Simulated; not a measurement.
Program: an electronic-structure code.

Input file:

```yaml
crystal:
  periodic: [false, false, false]
  atoms:
    - { symbol: In, position_ang: [0.085827, -0.199604, 0.133381] }
    - { symbol: O, position_ang: [-0.11237, -0.047527, 2.096804] }
    - { symbol: H, position_ang: [-1.041768, 0.031765, 2.345786] }
    - { symbol: O, position_ang: [1.858669, -0.386827, -0.726609] }
    - { symbol: H, position_ang: [1.772297, -0.467975, -1.684805] }
    - { symbol: Cl, position_ang: [-1.838653, -0.163132, -1.212357] }
basis:
  gaussian: { orbitals: def2-SVP }
hamiltonian:
  xc: pbe0
md:
  timestep: 0.25
  n_steps: 25
  ensemble: nve
  temperature: 500.0
  initial_velocities: maxwell_boltzmann
  seed: 477065
  friction: 0.01
```

Launched with:

```bash
$ dft run input.yaml --threads 1 --pin off --max-ram 2048MiB --backend cpu --events-out ev --progress --plain --runs-dir out
```

Question: Does this input run?

Answer: The program refused the input.

```
Error: invalid value for `md.friction`: only applies to ensemble: nvt_langevin or npt_langevin — drop it or switch ensemble
```

The PBE0/def2-SVP dynamics run behind this (6 atoms in its input) lasted 0.03 s of wall time on one thread of AMD EPYC 9R45 (Zen 5). The host was shared with other jobs. The program was a development build.
